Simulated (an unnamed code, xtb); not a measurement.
One start relaxed at several levels (xtb for GFN2-xTB, else the unnamed code in def2-TZVP; the unnamed code runs restricted): C2H8Si3, drawn as [SiH][SiH2]CC=[SiH2].

```xyz
13

Si     0.3297    -1.4664    -0.3632
C     -0.8644    -0.2587     0.4335
C     -0.3147     1.1378     0.4316
Si    -0.3091     2.0885    -0.9531
Si     2.2641    -1.4704     0.7555
H      0.5697    -1.0758    -1.7603
H     -0.2529    -2.8157    -0.3291
H     -1.0267    -0.5828     1.4826
H     -1.8405    -0.2923    -0.0954
H      0.0417     1.5709     1.3606
H     -0.8166     1.5421    -2.2205
H      0.2075     3.4639    -0.8980
H      2.0123    -1.8412     2.1558
```
Charge 0, spin multiplicity 1.

Bonds are judged by distance (1.2 times the sum of covalent radii, 1.32 for bridging hydrogen, 1.5 where pieces are held stiffly; atoms across a flat four-ring of two O, N, S or halogen bridges, and doubly bridged s-block atoms, are not joined).

| level | first stationary point | lowering from it (kcal/mol) | final structure | point group | C–C bonds (Å) | C–Si bonds (Å) | Si–Si bonds (Å) | lowest mode (cm⁻¹) | rough cost (core-s, shared machine) |
|---|---|---|---|---|---|---|---|---|---|
| GFN2-xTB | minimum | 0.0 | same bonds | C1 | 1.494 | 1.754 to 1.929 | 2.274 | 33 | - |
| PBE | minimum | 0.0 | C1[SiH2][Si@H]2[SiH2][C@@H]12 | C1 | 1.552 | 1.893 to 1.986 | 2.263 to 2.314 | 79 | 600 |
| PBE0 | minimum | 0.0 | C1[SiH2][Si@H]2[SiH2][C@@H]12 | C1 | 1.545 | 1.880 to 1.967 | 2.248 to 2.303 | 84 | 1000 |

GFN2-xTB: Another start of this set ends 32.3 kcal/mol lower at this level (C1[Si][SiH2]C[SiH2]1; C1).
PBE: Another start of this set ends 15.3 kcal/mol lower at this level (C[Si]1=[SiH][SiH2]C1; C1).
PBE0: Another start of this set ends 14.3 kcal/mol lower at this level (C[Si]1=[SiH][SiH2]C1; Cs).
